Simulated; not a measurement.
`OB(Cl)CF` + H₂ → `OBCl` + `CF` at 500 K and 1 bar (hydrogenolysis of a B–C bond).

Computed with an electronic-structure code on PBE0-D4/def2-TZVP structures; ΔE is electronic, products minus reactants. CBS: MP2 limit from def2 TZ/QZ plus the TZ coupled-cluster correction, frozen cores. This one scheme is used for every species. Each species was taken in one conformer, which may not be the lowest.

```json
{"species": "`OB(Cl)CF`", "CCSD(T)/CBS energy (Eh)": "-699.48474", "H − E (kJ/mol)": "169.9", "S (J/(mol·K))": "375.1"}
{"species": "H₂", "CCSD(T)/CBS energy (Eh)": "-1.17544", "H − E (kJ/mol)": "41.0", "S (J/(mol·K))": "145.5"}
{"species": "`OBCl`", "CCSD(T)/CBS energy (Eh)": "-561.03999", "H − E (kJ/mol)": "100.1", "S (J/(mol·K))": "295.7"}
{"species": "`CF`", "CCSD(T)/CBS energy (Eh)": "-139.63461", "H − E (kJ/mol)": "122.2", "S (J/(mol·K))": "244.8"}
```

H − E and S are ideal-gas, rigid-rotor, harmonic terms from PBE0-D4/def2-TZVP, for one conformer and one mirror image of each species. For small species the MP2-based limit differs from directly extrapolated CCSD(T) by up to some mEh (0.8 for H₂); such offsets cancel only in part. 1 Eh = 2625.50 kJ/mol, R = 8.31446 J/(mol·K).

Problem. By hand: ΔE, ΔH, ΔS and ΔG.

Solution. ΔE = (-561.03999) + (-139.63461) − (-699.48474) − (-1.17544) = -0.01442 Eh = -37.9 kJ/mol. Δ(H − E) = 100.1 + 122.2 − 169.9 − 41.0 = 11.4, so ΔH = -26.5 kJ/mol. ΔS = 295.7 + 244.8 − 375.1 − 145.5 = 19.9 J/(mol·K). ΔG = -26.5 − 500 × (19.9)/1000 = -36.5 kJ/mol.

Problem. By hand: the equilibrium constant, and the temperature at which ΔG would vanish if ΔH and ΔS stayed fixed.

Solution. log₁₀ K = −ΔG/(RT ln 10) = 3.8. ΔH and −TΔS have one sign here, so there is no such temperature.

TΔS isn't small against ΔH here. A doubt of 5 kJ/mol in ΔE shifts log₁₀ K by 0.5 here. Other conformers and mirror images would add mixing entropy, several J/(mol·K) or more a flexible species. These are equilibria of isolated gas molecules and say nothing of rates. Largest T1 diagnostic: 0.012 (customary marks: 0.02 for closed shells, 0.045 for open ones).

Wall-clock times of runs on species here (2 to 8 atoms): PBE0-D4/def2-TZVP relaxation (4 runs), 0.15 to 34 s each; PBE0-D4/def2-TZVP vibrational analysis (4 runs), 0.15 s to 2 min each. They ran on 2 threads of Arm Neoverse V2 (where recorded). Some hosts were shared with other jobs. The program was a development build.
